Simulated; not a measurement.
Values are calculated unless marked as measured or tabulated.
The radon ion Rn3+, 83 electrons, occupied as [Xe] 4f13 5d10 6s2 6p4 (not the ground configuration). Level of theory: Dirac Kohn-Sham, PBE, spin-unpolarised, spherical densities, point nucleus; open shells are shared between the two j in proportion to 2j + 1 (a radial shooting solver on a logarithmic mesh with Libxc functionals).

X-ray form factor f0, the Fourier transform of the density (f0(0) = 83):

sin(theta)/lambda (1/angstrom),f0 (electrons)
0.05,82.087
0.1,79.570
0.15,75.991
0.2,71.949
0.25,67.890
0.3,64.047
0.4,57.212
0.5,51.360
0.6,46.315
0.8,38.293
1,32.262
1.25,26.343
1.5,21.769
2,16.195

Cost: the run behind this took 0.18 s of wall time on one thread (processor not recorded).
